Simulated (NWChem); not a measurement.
C2H4O3Si; SMILES O=CC1O[SiH2]O1

```xyz
10

O      0.0284     2.7421     0.0000
C      0.4185     1.6004     0.0000
C     -0.5158     0.3932     0.0000
O     -0.2089    -0.4690    -1.1119
Si     0.2012    -1.6764     0.0000
O     -0.2089    -0.4690     1.1119
H      1.4980     1.3326     0.0000
H     -1.5648     0.7066     0.0000
H     -0.6751    -2.8732     0.0000
H      1.6253    -2.0913     0.0000
```
Atoms are numbered in this order, from 1.

Computed with NWChem. Medium grid unless said otherwise, to which SCAN and Minnesota functionals are sensitive. The geometry was optimised at B3LYP/6-31G* (spherical d). Hybrids' shares of exact exchange are those that their runs print; pure functionals count as 0. The functionals differ in more than this share.

```
row                    share of exact exchange  highest occupied level (eV)
---------------------  -----------------------  ---------------------------
PBE/def2-SVP                              0.00                        -5.92
BLYP/def2-SVP                             0.00                        -5.81
TPSSh/def2-SVP                            0.10                        -6.72
B3LYP/def2-SVP                            0.20                     withheld
M06-2X/def2-SVP                           0.54                        -9.11
Hartree-Fock/def2-SVP                     1.00                       -11.65
```

Task: Fit a straight line of the last column on the one before it, predict the withheld value, and compare with the run.

Result: 
1. Means of the 5 shown rows: x = 0.328, y = -7.842. Slope Σ(x − x̄)(y − ȳ)/Σ(x − x̄)² = -4.381/0.7637 = -5.736; intercept -5.961.
2. The shown rows scatter about the line by 0.113 (root mean square); the largest residual is -0.19, at TPSSh/def2-SVP.
3. At x = 0.20 (B3LYP/def2-SVP; inside the shown range) the line gives -7.11.
4. The run gives -7.30, -0.19 from the line, 1.7 times the scatter.
